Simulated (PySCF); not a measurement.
Molfile (atoms numbered from 1):
```
C6H10OSi
     RDKit          3D

 18 18  0  0  0  0  0  0  0  0999 V2000
   -2.8327    0.8274    0.5171 C   0  0  0  0  0  0  0  0  0  0  0  0
   -2.2832   -0.3899    0.0657 O   0  0  0  0  0  0  0  0  0  0  0  0
   -0.9358   -0.4691   -0.0296 C   0  0  0  0  0  0  0  0  0  0  0  0
   -0.0191    0.4720    0.2501 C   0  0  0  0  0  0  0  0  0  0  0  0
    1.3670    0.0683    0.0407 C   0  0  0  0  0  0  0  0  0  0  0  0
    2.4482    1.0582    0.3295 C   0  0  0  0  0  0  0  0  0  0  0  0
    1.5657   -1.1867   -0.4035 C   0  0  0  0  0  0  0  0  0  0  0  0
   -0.0753   -2.0623   -0.6242 Si  0  0  0  0  0  4  0  0  0  0  0  0
   -3.9128    0.6912    0.5253 H   0  0  0  0  0  0  0  0  0  0  0  0
   -2.5713    1.6505   -0.1552 H   0  0  0  0  0  0  0  0  0  0  0  0
   -2.4845    1.0660    1.5270 H   0  0  0  0  0  0  0  0  0  0  0  0
   -0.2274    1.4702    0.6066 H   0  0  0  0  0  0  0  0  0  0  0  0
    3.4297    0.6339    0.1325 H   0  0  0  0  0  0  0  0  0  0  0  0
    2.4026    1.3713    1.3727 H   0  0  0  0  0  0  0  0  0  0  0  0
    2.3180    1.9468   -0.2884 H   0  0  0  0  0  0  0  0  0  0  0  0
    2.5557   -1.5717   -0.5854 H   0  0  0  0  0  0  0  0  0  0  0  0
   -0.4330   -2.3882   -2.0050 H   0  0  0  0  0  0  0  0  0  0  0  0
   -0.3206   -3.1816    0.2857 H   0  0  0  0  0  0  0  0  0  0  0  0
  1  2  1  0
  2  3  1  0
  3  4  2  0
  4  5  1  0
  5  6  1  0
  5  7  2  0
  7  8  1  0
  8  3  1  0
  1  9  1  0
  1 10  1  0
  1 11  1  0
  4 12  1  0
  6 13  1  0
  6 14  1  0
  6 15  1  0
  7 16  1  0
  8 17  1  0
  8 18  1  0
M  END
```

PySCF calculation with geometry from GFN2-xTB and shielding tensors at PBE0/pcSseg-1 (GIAO); rapidly exchanging positions averaged, no solvent model, single conformer, non-relativistic Hamiltonian.

Shifts are taken against calculated references (same method and geometry level): TMS for ¹³C.

Do the ¹³C shifts follow the atomic charges (in e)? Tabulate both.

Answers


| atoms | hybridisation | δ (ppm) | σ para (ppm) | Hirshfeld | IAO | Mulliken | ESP-fitted |
| --- | --- | --- | --- | --- | --- | --- | --- |
| C3 | sp2 | 183.0 | -255 | -0.01 | -0.05 | +0.00 | +0.03 |
| C5 | sp2 | 168.2 | -243 | +0.02 | +0.06 | -0.31 | +0.28 |
| C4 | sp2 | 117.8 | -191 | -0.10 | -0.27 | -0.16 | -0.27 |
| C7 | sp2 | 108.0 | -179 | -0.18 | -0.50 | -0.35 | -0.56 |
| C1 | sp3 | 58.1 | -117 | -0.03 | -0.21 | -0.04 | -0.02 |
| C6 | sp3 | 26.3 | -85 | -0.12 | -0.43 | -0.12 | -0.54 |

Correlation coefficients of δ with charge over these carbons: Hirshfeld +0.48, IAO +0.70, Mulliken -0.14, ESP-fitted +0.63; with the paramagnetic shielding -1.00. Among the 4 sp2 carbons alone: Hirshfeld +0.92, IAO +0.90, Mulliken +0.54, ESP-fitted +0.88. With so few points, grouped by hybridisation, these coefficients are fragile. Charge is one influence among several: hybridisation and low-lying excitations act through the paramagnetic term.

Shifts are as computed. Against solution values, carbons near 30 ppm lie about +3 ppm off and those near 130 ppm about +5 ppm. Of 1211 compounds with measured shifts, 218 miss one by over three times the rms of a fit or turn the order of signals round; such compounds aren't used in these exercises.

The PBE0/pcSseg-1 NMR shielding run behind this (18 atoms in its input) took 23 s of wall time on one thread of AMD EPYC 9R14, with a peak memory of 0.85 GiB. The host was shared with other jobs, which can slow a run.
